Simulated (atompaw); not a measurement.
Pseudopotential generation for P: PAW (atompaw), PBEsol, scalar-relativistic.

* Element: P (Z = 15)
* Generator: atompaw 4.2.0.5
* Type: PAW
* Functional: PBEsol
* Relativity: scalar-relativistic
* Frozen core: [Ne]
* Valence charge: 5
* Reference configuration: 3s2 3p2 (charge +1)
* Partial waves: 3s (bound): rc 1.95 bohr; 3s channel at 2.9 Ry: rc 1.35 bohr; 3p (bound): rc 1.95 bohr; 3p channel at 0.05 Ry: rc 1.95 bohr; 3d channel at 0.15 Ry: rc 1.95 bohr; 3d channel at 2.35 Ry: rc 1.95 bohr
* Local potential: ultrasoft scheme with l = 3 at 1 Ry, radius 1.45 bohr
* Core correction: smooth core density matched at 0.82 bohr
* Augmentation charge: sinc compensation charge, radius 1.80 bohr; PAW radius 1.95 bohr; waves and projectors: custom polynom gramschmidtortho

All-electron outer shells of the reference configuration (PBEsol, scalar-relativistic, ld1.x):

```json
{"shell": "3s", "level (eV)": "-23.23", "outermost node (bohr)": "0.65", "outermost maximum (bohr)": "1.56"}
{"shell": "3p", "level (eV)": "-14.18", "outermost node (bohr)": "0.64", "outermost maximum (bohr)": "1.76"}
```

Q: Estimate the cutoffs (Ry, on a coarse ladder) from which the occupation-weighted sum of valence levels, in a spherical-Bessel basis at the reference potential, stays within 10 and 1 mRy of its value at 400 Ry.

A: 12 Ry and 15 Ry.

Q: What does a ghost test show?

A: No extra level below or beside the all-electron valence levels (s, p, d, f tested).

Q: Is the overlap operator S = 1 + Σ q|β⟩⟨β| positive definite (Bessel basis up to 400 Ry)?

A: Yes: its lowest eigenvalue is 0.54 (s channel).

Q: Which valence shell sets the plane-wave cutoff?

A: 3s: its level needs 15 Ry to come within 1 mRy, against 12 Ry for 3p.

Timing: the atompaw run behind this took 1.2 s of wall time on one thread (processor not recorded).
